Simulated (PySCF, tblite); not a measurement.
Isomers of C6H9FSSi. All values are computed: GFN2-xTB (tblite) harmonic vibrations without scaling, gas phase. Errors from tens to a few hundred cm⁻¹ against measured bands are possible. Modes of hydrogen on silicon and sulfur can be 10 to 20 % off. One conformer each.

Electronic energies: PBE0/pcSseg-1 single points on the GFN2-xTB geometries (PySCF, gas phase).

```
                      SMILES  electronic energy, lowest = 0 (kJ/mol)
      CC#C/C(C)=C(/F)[SiH2]S                                   225.1
C#C[C@@]1(F)CS[SiH2][C@@H]1C                                   200.8
   C=C[C@@H]1C[Si@H](F)CC1=S                                     0.0
```

**Question.** How do GFN2-xTB zero-point energies change the relative energies?

**Answer.** 
| SMILES | ZPE (kJ/mol) | of it from modes above 1550 cm⁻¹ | electronic (kJ/mol) | with ZPE, lowest = 0 (kJ/mol) | lowest mode (cm⁻¹) | rings |
| --- | --- | --- | --- | --- | --- | --- |
| C=C[C@@H]1C[Si@H](F)CC1=S | 347.0 | 169.3 | 0.0 | 0.0 | 54 | 1 |
| C#C[C@@]1(F)CS[SiH2][C@@H]1C | 337.7 | 169.6 | 200.8 | 191.5 | 68 | 1 |
| CC#C/C(C)=C(/F)[SiH2]S | 322.6 | 174.7 | 225.1 | 200.7 | 25 | 0 |

The zero-point energies span 24.4 kJ/mol, from `CC#C/C(C)=C(/F)[SiH2]S` to `C=C[C@@H]1C[Si@H](F)CC1=S`. The order is unchanged.

**Question.** And how do the electronic energies of GFN2-xTB itself compare?

**Answer.** `C=C[C@@H]1C[Si@H](F)CC1=S` 0.0; `C#C[C@@]1(F)CS[SiH2][C@@H]1C` 131.5; `CC#C/C(C)=C(/F)[SiH2]S` 160.1 kJ/mol, lowest = 0. Against the energies above, taken from the same isomer `C=C[C@@H]1C[Si@H](F)CC1=S`, the largest difference is 69.3 kJ/mol.

**Question.** What do entropy and thermal enthalpy add at 298.15 K and 1 bar (rigid rotor, harmonic oscillator, one conformer each)?

**Answer.** 
```json
{"SMILES": "C=C[C@@H]1C[Si@H](F)CC1=S", "point group": "C1", "symmetry number": "1", "S (J/(mol K))": "419.7", "H − H(0) (kJ/mol)": "29.39", "ZPE + H − H(0) − TS (kJ/mol)": "251.2"}
{"SMILES": "C#C[C@@]1(F)CS[SiH2][C@@H]1C", "point group": "C1", "symmetry number": "1", "S (J/(mol K))": "422.3", "H − H(0) (kJ/mol)": "30.99", "ZPE + H − H(0) − TS (kJ/mol)": "242.8"}
{"SMILES": "CC#C/C(C)=C(/F)[SiH2]S", "point group": "C1", "symmetry number": "1", "S (J/(mol K))": "496.4", "H − H(0) (kJ/mol)": "37.89", "ZPE + H − H(0) − TS (kJ/mol)": "212.5"}
```

Wall time of the runs with 18 atoms in the input: PBE0/pcSseg-1 NMR shielding in PySCF (3 runs), 71 s to 2 min each. They ran on one thread of Arm Neoverse N1 or Intel Xeon at 2.5 GHz. The times give a sense of scale. The hosts were shared, so the times are rough.
